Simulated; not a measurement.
Problem. These are the eigenvalues of the occupied orbitals of an atom or ion with whole-number occupations (Ry). All-electron calculation, scalar-relativistic Kohn-Sham, r2SCAN, spin-unpolarised, spherical densities, finite nucleus; meta-GGA in the generalised Kohn-Sham scheme; Fermi nuclear charge, rms radius of each element as measured or else 0.836 A^(1/3) + 0.57 fm. Program: a radial shooting solver on a logarithmic mesh with Libxc functionals.

orbital  eigenvalue
1s        -8087.653
2s        -1502.500
2p        -1257.965
3s        -377.7286
3p        -309.1883
3d        -247.3888
4s        -95.68036
4p        -73.18400
4d        -49.67809
4f        -24.55445
5s        -21.23461
5p        -14.39038
5d         -6.91410
6s         -3.55055
6p         -1.87054
7s         -0.38045
6d         -0.29673
7p         -0.13387

Which element is it, and in what charge state? The configuration may be excited.

Solution. Z = 90, thorium, charge 0: Th in [Rn] 6d2 7s1 7p1. The list shows which subshells hold electrons but not how many an open one holds; the 1s level, -4043.8 hartree, gives Z - s = 89.9 by -(Z - s)^2/2, which with screening and relativity narrows Z to a few neighbours, and the depths of the outer levels then fix element, charge and occupations together.

Run time: the calculation behind this took 0.15 s (wall time) on one thread (processor not recorded).
